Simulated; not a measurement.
Results of a calculation; reference values are marked as such.
Species: the lawrencium ion Lr4+. Configuration: [Rn] 5f13. Code: a radial shooting solver on a logarithmic mesh with Libxc functionals. Model: scalar-relativistic Kohn-Sham, PBE, spin-polarised, spherical densities, point nucleus; open shells are filled with parallel spins first (spin-orbit coupling, left out, can overturn this in heavy ions).

Unscreened Slater integrals over Kohn-Sham orbitals (eV). They are taken over the spin-up orbitals. Empty in this configuration: 6d.

| integral | value |
|---|---|
| F0(5f,5f) | 25.996 |
| F2(5f,5f) | 13.005 |
| F4(5f,5f) | 8.5420 |
| F6(5f,5f) | 6.2931 |
| F0(5f,6p) | 19.562 |
| F2(5f,6p) | 8.2958 |
| G2(5f,6p) | 4.8833 |
| G4(5f,6p) | 3.6967 |
| F0(5f,6s) | 22.891 |
| G3(5f,6s) | 6.7577 |
| F0(5f,6d) | 14.766 |
| F2(5f,6d) | 4.6657 |
| F4(5f,6d) | 2.4102 |
| G1(5f,6d) | 2.1507 |
| G3(5f,6d) | 1.7453 |
| G5(5f,6d) | 1.3537 |
| F0(6p,6p) | 16.988 |
| F2(6p,6p) | 9.3388 |
| F0(6p,6s) | 18.642 |
| G1(6p,6s) | 11.268 |
| F0(6p,6d) | 13.736 |
| F2(6p,6d) | 6.7462 |
| G1(6p,6d) | 7.4845 |
| G3(6p,6d) | 4.7245 |
| F0(6s,6s) | 21.197 |
| F0(6s,6d) | 14.415 |
| G2(6s,6d) | 3.5349 |
| F0(6d,6d) | 12.014 |
| F2(6d,6d) | 6.5208 |
| F4(6d,6d) | 4.3920 |

Derived for the open shells (J is the average intra-shell exchange parameter used in DFT+U). 5f: F4/F2 = 0.657, F6/F2 = 0.484, J = (286 F2 + 195 F4 + 250 F6)/6435 = 1.081 eV.

Cost: the calculation behind this needed 0.32 s of wall time on one thread (processor not recorded).
